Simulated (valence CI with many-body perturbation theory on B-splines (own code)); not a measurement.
The numbers below are computed, except where a source is named.
## Hyperfine factors and g values of Cm⁸³⁺

Level of theory: relativistic CI+MBPT: three valence electrons over a frozen Dirac-Fock core [Ne], radial functions for each j: 11 s, 11 p, 10 d, 8 f, 5 g, 2 h, with the one-electron correlation potential Σ1, the two-electron term Σ2, the three-electron term Σ3, Breit, model QED; selected CI, second order for the rest, scaled by the run's own slope (own B-spline code, finite nucleus).

No measured spectrum was set against this ion. As an estimate, large intervals hold to a few tenths of a per cent, small ones and those within an open d or f shell to about a per cent.

A/g_I is the dipole constant over the nuclear g factor μ/I (μ in nuclear magnetons, uniformly magnetised nucleus), B/Q the quadrupole constant per barn. Both hold the static response of the core; the bare values leave it out. Large factors of s and p1/2 electrons are usually good to 5 to 10 %; those of open d and f shells near neutrality can be off by tens of per cent, and small factors of p3/2, d and f electrons come from cancelling terms and can be off by a factor of two or in sign, in half-filled shells by more. B is blank for J = 1/2, where it vanishes, and for nearly pure S terms. Energies count from the lowest level.

Levels are named by their leading jj configuration (3d3/2^4 stands for four electrons in 3d with j = 3/2), which in mixed levels can hold well under half, so a name can repeat and another be missing. Letters in brackets count levels of one name in rising energy.

| Level | E (Ry) | g | A/g_I (MHz) | A/g_I bare | B/Q (MHz/b) | B/Q bare |
| --- | --- | --- | --- | --- | --- | --- |
| (3s^2 3p1/2) J=1/2 | 0.00 | 0.630 | 8600000 | 8470000 |  |  |
| (3s 3p1/2^2) J=1/2 | 19.25 | 2.016 | 2.34e+07 | 2.30e+07 |  |  |
| (3s^2 3p3/2) J=3/2 | 96.41 | 1.309 | 558000 | 555000 | 1190000 | 1180000 |
| (3s 3p1/2 3p3/2) J=3/2 [a] | 112.30 | 1.587 | 4540000 | 4470000 | 976000 | 967000 |
| (3s 3p1/2 3p3/2) J=5/2 | 114.25 | 1.312 | 6710000 | 6600000 | 1080000 | 1070000 |
| (3s 3p1/2 3p3/2) J=3/2 [b] | 115.88 | 0.963 | 984000 | 978000 | 422000 | 419000 |
| (3s 3p1/2 3p3/2) J=1/2 | 117.37 | 1.292 | -9740000 | -9560000 |  |  |
| (3s^2 3d3/2) J=3/2 | 120.96 | 0.839 | -14300 | -245 | 342000 | 343000 |
| (3s 3p1/2 3d3/2) J=3/2 [a] | 133.62 | 0.631 | -1540000 | -1500000 | 315000 | 318000 |
| (3p1/2^2 3p3/2) J=3/2 | 135.58 | 1.129 | 1630000 | 1610000 | 797000 | 790000 |
| (3s 3p1/2 3d3/2) J=5/2 | 135.76 | 0.995 | 6570000 | 6470000 | 160000 | 165000 |
| (3s 3p1/2 3d3/2) J=1/2 | 138.70 | 0.412 | -1.02e+07 | -9990000 |  |  |
| (3s^2 3d5/2) J=5/2 | 139.47 | 1.179 | 157000 | 163000 | 236000 | 238000 |
| (3s 3p1/2 3d3/2) J=3/2 [b] | 140.01 | 1.255 | 5070000 | 4990000 | 357000 | 355000 |
| (3s 3p1/2 3d5/2) J=5/2 [a] | 155.75 | 1.340 | 2120000 | 2090000 | 221000 | 223000 |
| (3p1/2^2 3d3/2) J=3/2 | 156.87 | 0.771 | 306000 | 309000 | 214000 | 219000 |
| (3s 3p1/2 3d5/2) J=7/2 | 157.38 | 1.217 | 4660000 | 4590000 | 136000 | 140000 |
| (3s 3p1/2 3d5/2) J=5/2 [b] | 158.42 | 1.024 | -63100 | -49800 | 211000 | 213000 |
| (3s 3p1/2 3d5/2) J=3/2 | 158.73 | 1.113 | -6100000 | -5980000 | 126000 | 128000 |
| (3p1/2^2 3d5/2) J=5/2 | 178.61 | 1.179 | 99500 | 113000 | 195000 | 198000 |
| (3s 3p3/2^2) J=5/2 | 209.82 | 1.433 | 5150000 | 5060000 | 115000 | 114000 |
| (3s 3p3/2^2) J=1/2 | 213.73 | 1.943 | 2.35e+07 | 2.31e+07 |  |  |
| (3s 3p3/2^2) J=3/2 | 214.47 | 1.179 | -4040000 | -3960000 | -94500 | -93500 |
| (3s 3p3/2 3d3/2) J=5/2 [a] | 229.91 | 1.190 | 3630000 | 3580000 | 76300 | 75600 |
| (3p1/2 3p3/2^2) J=3/2 | 230.93 | 1.417 | 974000 | 970000 | -64900 | -65100 |
| (3s 3p3/2 3d3/2) J=1/2 [a] | 232.19 | 1.996 | 1.59e+07 | 1.56e+07 |  |  |
| (3s 3p3/2 3d3/2) J=3/2 [a] | 232.36 | 1.237 | 497000 | 500000 | 62400 | 58800 |
| (3p1/2 3p3/2^2) J=1/2 | 232.91 | 0.773 | 2300000 | 2270000 |  |  |
| (3s 3p3/2 3d3/2) J=7/2 | 232.97 | 1.190 | 3700000 | 3650000 | 1380000 | 1370000 |
| (3s 3p3/2 3d3/2) J=5/2 [b] | 233.34 | 1.135 | 914000 | 910000 | 663000 | 657000 |
| (3s 3p3/2 3d3/2) J=3/2 [b] | 236.21 | 1.003 | 1310000 | 1300000 | -580000 | -573000 |
| (3s 3p3/2 3d3/2) J=5/2 [c] | 237.30 | 0.990 | -304000 | -287000 | 522000 | 522000 |
| (3s 3p3/2 3d3/2) J=1/2 [b] | 238.16 | 0.614 | 6430000 | 6330000 |  |  |
| (3s 3p3/2 3d5/2) J=9/2 | 250.05 | 1.309 | 2860000 | 2820000 | 1430000 | 1420000 |
| (3p1/2 3p3/2 3d3/2) J=5/2 [a] | 250.27 | 0.944 | 2260000 | 2230000 | -81700 | -79200 |
| (3p1/2 3p3/2 3d3/2) J=3/2 [a] | 251.22 | 0.870 | 1280000 | 1270000 | -654000 | -647000 |
| (3p1/2 3p3/2 3d3/2) J=1/2 [a] | 251.55 | 0.167 | 4330000 | 4250000 |  |  |
| (3p1/2 3p3/2 3d3/2) J=7/2 | 252.09 | 0.993 | 1560000 | 1540000 | 1360000 | 1350000 |
| (3s 3p3/2 3d5/2) J=5/2 [a] | 252.30 | 1.333 | 4370000 | 4310000 | -644000 | -636000 |
| (3s 3p3/2 3d5/2) J=7/2 [a] | 253.06 | 1.263 | 1970000 | 1950000 | 590000 | 587000 |

Run time: the calculation behind this took 1.7 min of wall time on one thread of Arm Neoverse N1. The host was shared with other jobs.
